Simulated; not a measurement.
A set of 12 reactions (substitution), with CCSD(T)/CBS values in kJ/mol:

```
                                                                            reaction     ΔE
`CC[SiH](F)[SiH3]` + `[OH][Al]([OH])[OH]` → `C[O][Al]([OH])[OH]` + `C[SiH](F)[SiH3]`   52.8
                                                       `CCCBN` + H–F → `CCCF` + `BN`   72.4
                                        `CC(=O)OB(F)F` + HCl → `CC(=O)Cl` + `OB(F)F`   -1.5
                                            `C=C(Cl)CC` + CH₃OH → `C=C(Cl)OC` + `CC`   31.2
                                             `N#CC1CCCC1` + NH₃ → `NC1CCCC1` + `C#N`   67.4
                                      `OB([SiH3])CI` + H₂Te → `[TeH]CI` + `OB[SiH3]`   61.8
                    `C[SiH2]C[S][AlH2]` + `[AsH3]` → `C[SiH2]C[AsH2]` + `[AlH2][SH]`  -62.1
                                `COB(C)Br` + `[OH][Cd][F]` → `C[O][Cd][F]` + `COBBr`  124.0
         `C[SiH2][SnH2][CH3]` + `[SiH3][SiH2]S` → `CS[SiH2][SiH3]` + `C[SiH2][SnH3]`   39.1
                                               `CCCCCC(C)C` + H₂S → `CCCCCS` + `CCC`   14.9
                                             `BCC(C)=O` + `CBO` → `CBOC(C)=O` + `BC`   -9.3
                                             `C=CC(F)Cl` + `BO` → `BOC(F)Cl` + `C=C`   35.8
```

Calculated with an electronic-structure code (gas phase, PBE0-D4/def2-TZVP geometries, no zero-point term in ΔE). CBS: MP2 limit from def2 TZ/QZ plus the TZ coupled-cluster correction, frozen cores. This one scheme is used for every species. Functionals use def2-TZVPP. B3LYP here is the variant with VWN-RPA as its local correlation; programs differ in this. Elements past krypton have def2 core potentials. For As, Br, Cd, I, Sn, Te outer-core shells are correlated without core-valence functions, which leaves a few kJ/mol of doubt a bond. Scalar relativity is left out up to krypton. Each species was taken in one conformer, which may not be the lowest.

Q: Give the mean, mean absolute and largest difference (level minus CCSD(T)/CBS, kJ/mol) for: r2SCAN-D4, PBE0-D4, ωB97X-V, ωB97M-V, B2PLYP, PBE0, B3LYP, MP2/def2-TZVPP, CCSD/def2-TZVPP, CCSD(T)/def2-TZVPP, HF/def2-QZVPP, SCS-MP2/def2-QZVPP, HF/CBS(def2), MP2/CBS(def2). (Best estimate.)

A: The calculation gave: 
| level | mean | mean absolute | largest |
| --- | --- | --- | --- |
| r2SCAN-D4 | -3.9 | 7.0 | -15.5 |
| PBE0-D4 | -2.1 | 5.2 | -9.3 |
| ωB97X-V | -4.6 | 6.5 | -16.4 |
| ωB97M-V | -2.5 | 4.8 | -11.2 |
| B2PLYP | -5.9 | 6.2 | -15.3 |
| PBE0 | -4.2 | 6.1 | -11.0 |
| B3LYP | -9.3 | 9.4 | -24.4 |
| MP2/def2-TZVPP | 1.3 | 2.4 | 5.9 |
| CCSD/def2-TZVPP | -1.9 | 4.3 | 8.0 |
| CCSD(T)/def2-TZVPP | -1.5 | 3.4 | -6.6 |
| HF/def2-QZVPP | -10.2 | 13.4 | -32.9 |
| SCS-MP2/def2-QZVPP | -1.7 | 2.3 | -5.8 |
| HF/CBS(def2) | -10.1 | 13.4 | -32.8 |
| MP2/CBS(def2) | 2.7 | 4.9 | 10.2 |

The largest T1 diagnostic in the set is 0.018, for `C[O][Cd][F]` (customary mark 0.02).

CCSD(T)/CBS is a level of theory with its own doubt, and the functionals carry their triple-zeta basis error, so these figures describe this set and don't rank the functionals.

Wall times of runs on species here (2 to 26 atoms): PBE0-D4/def2-TZVPP single point (48 runs), 0.15 to 15 s each on 2 to 6 threads, plus one NVIDIA H100 GPU for 5 of the runs; B97M-V/def2-TZVPP single point (41 runs), 0.45 to 19 s each on 2 to 6 threads, plus one NVIDIA H100 GPU for 4 of the runs; wB97M-V/def2-TZVPP single point (48 runs), 0.55 to 22 s each on 2 to 6 threads, plus one NVIDIA H100 GPU for 5 of the runs; CCSD(T)/def2-QZVPP single point (15 runs), 0.75 s to 4.8 min each on 2 to 4 threads, plus one NVIDIA H100 GPU for 2 of the runs; MP2/def2-QZVPP single point (33 runs), 3.7 to 48 s each on 2 to 6 threads, plus one NVIDIA H100 GPU for 5 of the runs; PBE0-D4/def2-TZVP vibrational analysis (38 runs), 1.2 s to 5.1 min each on 2 to 4 threads, plus one NVIDIA H100 GPU for one of the runs. They ran on various AMD EPYC, Arm Neoverse and Intel Xeon processors (where recorded). Some hosts and some GPUs were shared with other jobs. The program was a development build.
